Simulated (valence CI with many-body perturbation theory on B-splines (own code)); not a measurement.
**Lv LXXXIII in brief**

Computed by valence CI with perturbative core correlation (CI+MBPT): six valence electrons over a frozen Dirac-Fock core [Ar] 3d10, radial functions for each j: 9 s, 9 p, 8 d, 6 f, 3 g, 1 h, with the one-electron correlation potential Σ1, the two-electron term Σ2, the three-electron term Σ3, Breit, model QED; selected CI, second order for the rest, scaled by the run's own slope (own B-spline code, finite nucleus).

The last digits are not significant, and no measured levels were compared; by estimate large intervals hold to a few tenths of a per cent, small ones and those within an open d or f shell to about a per cent. Among the levels kept, up to 750 cm⁻¹ of a level comes from second order outside the variational space, and about a tenth of that is noise between levels of different J, which matters for small intervals. The start configuration was taken from a lighter ion of the sequence.

Levels are named by their leading jj configuration (3d3/2^4 stands for four electrons in 3d with j = 3/2), which in mixed levels can hold well under half, so a name can repeat and another be missing.

Rates and lifetimes use the calculated energies. Strong lines usually hold to 10 to 20 %, long lifetimes can be off by a factor of two.

Problem. What is the ground level?

Solution. (4s^2 4p1/2^2 4p3/2^2) J=2, composition 67 % 4s2 4p4 3P + 33 % 4s2 4p4 1D, g = 1.320.

Problem. How well does LS coupling describe the low levels?

Solution. Among the lowest 20 levels the leading LS term, summed over configurations, holds 42 % on average. For single configurations the figures are 41 % in LS and 95 % in jj coupling. Terms mix most in the J = 2 level at 853.7 eV, where the leading one holds 23 %.

Problem. Name the longest-lived excited levels whose lifetime is computed, and their main decay.

Solution. (4s^2 4p1/2^2 4p3/2 4d3/2) J=0 at 321.4 eV lives 1.63 s, mostly by M2 to (4s^2 4p1/2^2 4p3/2^2) J=2; (4s^2 4p1/2^2 4p3/2^2) J=0 at 16.8 eV lives 74.5 ms, mostly by E2 to (4s^2 4p1/2^2 4p3/2^2) J=2; (4s^2 4p1/2^2 4p3/2 4d5/2) J=4 at 518.0 eV lives 23.3 ns, mostly by M1 to (4s^2 4p1/2^2 4p3/2 4d3/2) J=3.

Problem. Where does the other parity begin?

Solution. At (4s^2 4p1/2^2 4p3/2 4d3/2) J=2, 315.4 eV.

Problem. What are the static dipole polarisabilities of the lowest levels?

Solution. (4s^2 4p1/2^2 4p3/2^2) J=2 0.00330; (4s^2 4p1/2^2 4p3/2^2) J=0 0.00329 bohr³, of which the core gives 0.000231.

Problem. Among levels below 1318.1 eV, which E1 lines absorb most strongly from the ground level?

Solution. to (4s^2 4p1/2^2 4p3/2 4d5/2) J=3 at 2.271 nm, f = 0.517; to (4s^2 4p1/2^2 4p3/2 4d5/2) J=2 at 2.349 nm, f = 0.148; to (4s^2 4p1/2^2 4p3/2 4d3/2) J=2 at 3.931 nm, f = 0.0139.

Problem. What is the ionisation energy?

Solution. 7143.2 eV.

Cost: the run behind this needed 10 min on one thread of Intel Xeon at 2.3 GHz. The host was shared with other jobs.
